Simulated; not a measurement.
Valence configurations of the bohrium ion Bh+ (all share [Rn]). Method: scalar-relativistic Kohn-Sham, PBE, spin-polarised, spherical densities, finite nucleus; open shells are filled with parallel spins first (spin-orbit coupling, left out, can overturn this in heavy ions); Fermi nuclear charge, rms radius 5.97 fm (estimated from 0.836 A^(1/3) + 0.57 fm); computed with a radial shooting solver on a logarithmic mesh with Libxc functionals. Energies are relative to 5f14 6d4 7s2; eigenvalues in eV for spin up.

[
 {"valence": "5f14 6d5 7s1", "E (eV)": "-0.583", "moment (Bohr magnetons)": "6", "e(5f)": "-43.909", "e(6d)": "-13.090", "e(7p)": "-", "e(7s)": "-15.323"},
 {"valence": "5f14 6d4 7s2", "E (eV)": "0.000", "moment (Bohr magnetons)": "4", "e(5f)": "-45.814", "e(6d)": "-13.917", "e(7p)": "-", "e(7s)": "-15.699"},
 {"valence": "5f14 6d6", "E (eV)": "4.678", "moment (Bohr magnetons)": "4", "e(5f)": "-42.487", "e(6d)": "-11.903", "e(7p)": "-", "e(7s)": "-"},
 {"valence": "5f14 6d4 7s1 7p1", "E (eV)": "5.920", "moment (Bohr magnetons)": "6", "e(5f)": "-47.660", "e(6d)": "-15.682", "e(7p)": "-8.530", "e(7s)": "-17.262"},
 {"valence": "5f14 6d3.5 7s1 7p1.5", "E (eV)": "9.658", "moment (Bohr magnetons)": "6", "e(5f)": "-49.550", "e(6d)": "-16.946", "e(7p)": "-9.155", "e(7s)": "-18.190"},
 {"valence": "5f14 6d4 7p2", "E (eV)": "14.768", "moment (Bohr magnetons)": "6", "e(5f)": "-49.557", "e(6d)": "-17.134", "e(7p)": "-9.392", "e(7s)": "-"},
 {"valence": "5f14 6d3.5 7p2.5", "E (eV)": "18.796", "moment (Bohr magnetons)": "6", "e(5f)": "-51.417", "e(6d)": "-18.345", "e(7p)": "-9.981", "e(7s)": "-"},
 {"valence": "5f13 6d5 7s2", "E (eV)": "33.501", "moment (Bohr magnetons)": "6", "e(5f)": "-52.022", "e(6d)": "-15.323", "e(7p)": "-", "e(7s)": "-16.277"},
 {"valence": "5f13 6d5 7s1 7p1", "E (eV)": "39.405", "moment (Bohr magnetons)": "8", "e(5f)": "-53.856", "e(6d)": "-17.087", "e(7p)": "-8.687", "e(7s)": "-17.828"},
 {"valence": "5f12 6d6 7s2", "E (eV)": "74.102", "moment (Bohr magnetons)": "6", "e(5f)": "-58.417", "e(6d)": "-16.385", "e(7p)": "-", "e(7s)": "-16.558"}
]

NIST lists [Rn] 5f14 6d4 7s2 as the ground configuration; this level of theory puts 5f14 6d5 7s1 lower, by 0.583 eV. The energies are those of spherical high-spin densities, not of single terms.

Timing: 10 timed runs behind this took 0.46 to 0.56 s of wall time each (median 0.49 s), on one thread (processor not recorded).
